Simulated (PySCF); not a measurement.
# The 23-electron isoelectronic series, spin-free X2C

Calculated with PySCF 2.14 from differences of total energies of unrestricted determinants, without spin-orbit coupling. Each ion has its own even-tempered basis scaled to its charge (17s13p7d4f3g for the first); frozen: [Ne]. Ionisation energies in eV.

```csv
ion,configuration,UHF,LDA,PBE,PBE0,r2SCAN,MP2 (outer shells),"NIST (with spin-orbit, Breit and QED)"
Tl⁵⁸⁺,[Ar] 3d5 (6S),6044.4,6039.1,6038.7,6040.6,6041.5,6044.6,5969 ± 6 (t)
Pb⁵⁹⁺,[Ar] 3d5 (6S),6240.5,6235.1,6234.6,6236.6,6237.5,6240.7,6162 ± 7 (t)
Bi⁶⁰⁺,[Ar] 3d5 (6S),6439.8,6434.3,6433.9,6435.8,6436.8,6440.0,6358 ± 10 (t)
Po⁶¹⁺,[Ar] 3d5 (6S),6642.3,6636.6,6636.2,6638.2,6639.2,6642.5,6557 ± 12 (t)
At⁶²⁺,[Ar] 3d5 (6S),6848.0,6842.2,6841.8,6843.9,6844.9,6848.3,6759 ± 15 (t)
Rn⁶³⁺,[Ar] 3d5 (6S),7056.9,7050.9,7050.5,7052.6,7053.6,7057.1,6964 ± 19 (t)
Fr⁶⁴⁺,[Ar] 3d5 (6S),7269.0,7263.0,7262.6,7264.7,7265.7,7269.2,7172 ± 24 (t)
Ra⁶⁵⁺,[Ar] 3d5 (6S),7484.3,7478.1,7477.7,7479.9,7480.9,7484.6,7380 ± 30 (t)
Ac⁶⁶⁺,[Ar] 3d5 (6S),7702.8,7696.5,7696.1,7698.3,7699.4,7703.1,7600 ± 40 (t)
Th⁶⁷⁺,[Ar] 3d5 (6S),7924.6,7918.1,7917.8,7920.0,7921.1,7924.8,7810 ± 40 (t)
```

Each ion has its own basis, so a series isn't perfectly smooth.

NIST values marked (s) are semi-empirical, (t) theoretical. Open shells are high-spin determinants of the terms that Hund's rules give; for the heavier ions, far from LS coupling, these are not the ground levels.

Spin-orbit coupling of the open shells is absent from the calculated values and included in NIST's; it grows fast with Z.
